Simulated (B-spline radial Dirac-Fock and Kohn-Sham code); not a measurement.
Binding energies of Fr⁵²⁺

System: francium as Fr⁵²⁺ in the configuration [Ar] 3d10 4s2 4p5; nuclear rms radius 5.6951 fm (A = 223).

Input file task.json (cfg lists n, l and occupation; rrms is the nuclear radius in fm):

```json
{"items": [{
  "Z": 87,
  "q": 52,
  "cfg": [[1, 0, 2], [2, 0, 2], [2, 1, 6], [3, 0, 2], [3, 1, 6], [3, 2, 10], [4, 0, 2], [4, 1, 5]],
  "A": 223,
  "rrms": 5.6951,
  "do": ["binding"]
}]}
```

Launch: `python xray_run.py task.json out`

Model: relaxed Dirac-Fock hole states (ΔSCF) with Breit and QED corrections and a finite nucleus. Program: a radial B-spline solver. Correlation energy is missing from these numbers. Energies are counted from the vacuum level. Subshells whose hole state is unreliable or did not converge are left out.

All terms are in eV, carry their sign (relaxation lowers the binding energy) and add up to the binding energy; ⟨r⟩ is the mean radius of the orbital in the initial state.

```tsv
subshell	−ε (Koopmans)	relaxation	Gaunt	retardation	QED	binding energy	⟨r⟩ (bohr)
K (1s)	104659.3	-61.87	-440.36	42.43	-210.15	103989.3	0.015
L1 (2s)	21590.9	-24.02	-53.25	4.16	-33.64	21484.1	0.061
L2 (2p1/2)	20861.7	-28.93	-88.36	8.68	-1.80	20751.3	0.050
M1 (3s)	7393.6	-5.25	-11.59	0.99	-8.17	7369.5	0.157
M2 (3p1/2)	7071.9	-6.10	-18.78	1.67	-0.68	7048.0	0.148
M4 (3d3/2)	5874.5	-6.75	-8.81	0.88	0.58	5860.4	0.142
M5 (3d5/2)	5729.8	-6.23	-6.38	0.96	0.21	5718.4	0.147
N1 (4s)	3499.1	-0.65	-3.90	0.42	-2.67	3492.3	0.316
N2,3 (4p)	3198.4	-0.66	-4.71	0.91	-0.32	3193.7	0.334
```

For the deepest level, K (1s), the Breit terms make up -0.383 % of the binding energy, QED -0.202 % and orbital relaxation -0.060 %.

Spin-orbit splittings: 3d 142.1 eV.

Going to the tabulated ground configuration of the next ion removes an electron from N2,3 (4p), computed at 3193.7 eV. NIST lists 3115 ± 4 eV as the ionisation energy of this species (theoretical), -78.65 eV from the computed value. Where a p, d or f shell is open in either ion the computed value averages over both j values and all terms, while the table refers to the lowest levels; that difference holds spin-orbit splitting (largest in heavy or highly charged ions), term energies where several electrons share open shells, and correlation, and it can reach 10 % or more.
